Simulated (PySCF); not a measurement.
Species: C7H10.
Structure used (GFN2-xTB), in Å, numbered top down from 1:
```
atom  x, y, z in Å
C1     3.4722    0.7287   -0.1316
C2     2.3860    0.0017   -0.0307
C3     1.6889   -1.2637    0.0851
C4     0.9466   -0.1634    0.0533
C5    -0.3737    0.4727    0.0806
C6    -1.5128   -0.5409    0.2041
C7    -2.8687    0.1520    0.2311
H8     4.4505    0.2797   -0.1534
H9     3.4263    1.8025   -0.1972
H10    1.7474   -2.3231    0.1497
H11   -0.4039    1.1761    0.9199
H12   -0.4940    1.0639   -0.8338
H13   -1.4692   -1.2335   -0.6392
H14   -1.3776   -1.1219    1.1190
H15   -2.9312    0.8343    1.0763
H16   -3.0226    0.7232   -0.6821
H17   -3.6710   -0.5765    0.3188
```

Level of theory: TDDFT wB97X-D/def2-SVPD, vertical, gas phase, core orbitals frozen in the response (PySCF).

Ground-to-excited transition dipoles (e·a0, same axes as the geometry; the sign carries no meaning), for the states with f of 0.002 or more among the lowest 6:

```json
{"state": "S1", "E (eV)": "4.872", "μx": "-0.301", "μy": "0.409", "μz": "-0.011"}
{"state": "S2", "E (eV)": "5.904", "μx": "0.015", "μy": "0.018", "μz": "0.285"}
{"state": "S4", "E (eV)": "6.818", "μx": "0.021", "μy": "0.026", "μz": "0.405"}
{"state": "S5", "E (eV)": "7.058", "μx": "-0.011", "μy": "-0.012", "μz": "-0.182"}
{"state": "S6", "E (eV)": "7.115", "μx": "1.688", "μy": "0.837", "μz": "-0.139"}
```

Question: What oscillator strength does each state have?

Answer: f = (2/3) ΔE |μ|² with ΔE in hartree (27.2114 eV).

| state | \|μ\|² (au) | \|μ\| (D) | f |
| --- | --- | --- | --- |
| S1 | 0.258 | 1.29 | 0.031 |
| S2 | 0.082 | 0.73 | 0.012 |
| S4 | 0.165 | 1.03 | 0.028 |
| S5 | 0.034 | 0.47 | 0.006 |
| S6 | 3.569 | 4.80 | 0.622 |

Question: What is the point group, and which symmetry does each of these states have?

Answer: Cs. From a totally symmetric ground state, an allowed state transforms like the component of the dipole operator along its μ. Polarised normal to the mirror plane, so A″: S2, S4 and S5. Polarised in the mirror plane, so A′: S1 and S6.

Question: Which bond between heavy atoms lies closest to the direction of the S6 transition dipole?

Answer: C1–C2, at 7° from it; next C5–C6 at 15°.

Question: What angle do the transition dipoles of S1 and S6 make?

Answer: |cos θ| = |μa·μb| / (|μa| |μb|) = 0.17, so θ ≈ 80° (taken between 0 and 90°, since the signs are arbitrary).

Question: How is the summed strength of these states shared among x, y and z?

Answer: (2/3) Σ ΔE μα² gives 0.508 for x, 0.142 for y and 0.048 for z, 0.698 in all.

Question: What peak molar absorption coefficient would the strongest computed level give as a lone Gaussian band 0.3 eV wide at half height?

Answer: ε(max) = 2.175×10⁸ f / FWHM, with the width in cm⁻¹. S6: 2.175×10⁸ × 0.6221 / 2420 ≈ 56000 L mol⁻¹ cm⁻¹.

One conformer stands for the species.

The TDDFT wB97X-D/def2-SVPD run behind this (17 atoms in its input) needed 36 s on one thread (processor not recorded).
